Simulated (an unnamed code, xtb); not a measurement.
CH3AlMgN: which of two structures lies lower

Structure X is a doublet given by its coordinates and structure Y is `[Mg][N+]1=[CH][AlH2-]1`, a doublet. Both are isolated molecules in the gas phase, relaxed with PBE0-D3(BJ)/def2-SVP.

X (Å):

```xyz
7

C    -3.1427    1.1772   -1.6525
Al   -0.1831    0.3796   -1.9798
Mg   -1.5034   -0.4510    0.1228
N    -2.0097    0.9336   -1.8797
H    -0.5518   -1.1982   -1.5891
H     0.1140    0.7803   -0.3894
H     0.7296    0.8052   -3.1882
```

Close contacts (Å): C1–N4 1.18, Al2–Mg3 2.62, Al2–N4 1.91, Mg3–N4 2.49, Al2–H5 1.67, Al2–H6 1.67, Al2–H7 1.57, Mg3–H5 2.10, Mg3–H6 2.10.

Y (Å):

```yaml
atoms:
  - { symbol: C, position_ang: [-1.8948, 0.4815, -1.0554] }
  - { symbol: Al, position_ang: [-0.3624, 1.2575, -1.9690] }
  - { symbol: Mg, position_ang: [-0.6835, -2.4167, -1.1343] }
  - { symbol: N, position_ang: [-1.0663, -0.4724, -1.2981] }
  - { symbol: H, position_ang: [-2.8625, 0.3177, -0.5382] }
  - { symbol: H, position_ang: [0.8196, 1.8733, -1.0954] }
  - { symbol: H, position_ang: [-0.4180, 1.4245, -3.5527] }
```

Q: Estimate which is lower in electronic energy at CCSD(T)/def2-SVP, and by roughly how much.

A: The CCSD(T)/def2-SVP calculation puts structure X lower, by 0.750 eV.

Level by level:

```json
{"level": "PBE0-D3(BJ)/def2-SVP", "geometry": "PBE0-D3(BJ)/def2-SVP", "E(Y) − E(X) (eV)": "+0.407", "departure from the last row (eV)": "−0.343", "job, with rough time for the two": "optimisation, 5.7 min"}
{"level": "HF/def2-SVP", "geometry": "PBE0-D3(BJ)/def2-SVP", "E(Y) − E(X) (eV)": "+0.847", "departure from the last row (eV)": "+0.097", "job, with rough time for the two": "part of the CCSD(T) run"}
{"level": "MP2/def2-SVP", "geometry": "PBE0-D3(BJ)/def2-SVP", "E(Y) − E(X) (eV)": "+0.683", "departure from the last row (eV)": "−0.067", "job, with rough time for the two": "part of the CCSD(T) run"}
{"level": "CCSD(T)/def2-SVP", "geometry": "PBE0-D3(BJ)/def2-SVP", "E(Y) − E(X) (eV)": "+0.750", "departure from the last row (eV)": "", "job, with rough time for the two": "single point, 62 s"}
```

None of the levels shown reverses the order. The largest departure from CCSD(T)/def2-SVP is that of PBE0-D3(BJ)/def2-SVP, 0.343 eV. Levels run at GFN2-xTB geometries aren't shown. MP2 in a larger basis moves the difference by +0.056 eV, a step that isn't added because spin contamination makes open-shell MP2 unreliable in this search.

With harmonic frequencies from PBE0-D3(BJ)/def2-SVP (ideal gas, rigid rotor, one conformer each, 298.15 K, 1 atm): the zero-point term adds +0.103 eV; ΔH is +0.838 and ΔG +0.868 eV.

Open shells are spin-unrestricted. The correlated steps freeze 8 core orbitals; the last core shell of Mg is correlated, in a basis made for valence electrons. Codes used: unnamed code; the last row on 1 thread of Arm Neoverse N1 on a shared host.

Cost: 14 timed runs behind this (inputs of 7 atoms), on one thread of Arm Neoverse N1. The machines were shared, so the times are rough. The unnamed code was a development build.
